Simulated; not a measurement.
Species: Nb2+. Configuration: [Kr] 5s(up 0.5, down 0.5) 4d(up 1, down 1) (fractional occupations, a model configuration). All-electron calculation, scalar-relativistic Kohn-Sham, LDA (Slater exchange, Perdew-Wang correlation), spin-polarised, spherical densities, point nucleus. Program: a radial shooting solver on a logarithmic mesh with Libxc functionals.

X-ray form factor f0, the Fourier transform of the density (f0(0) = 39):

sin(theta)/lambda (1/angstrom),f0 (electrons)
0.05,38.364
0.1,36.691
0.15,34.473
0.2,32.126
0.25,29.865
0.3,27.774
0.4,24.194
0.5,21.383
0.6,19.136
0.8,15.483
1,12.409
1.25,9.448
1.5,7.531
2,5.675

Cost: the calculation behind this needed 0.2 s of wall time on one thread (processor not recorded).
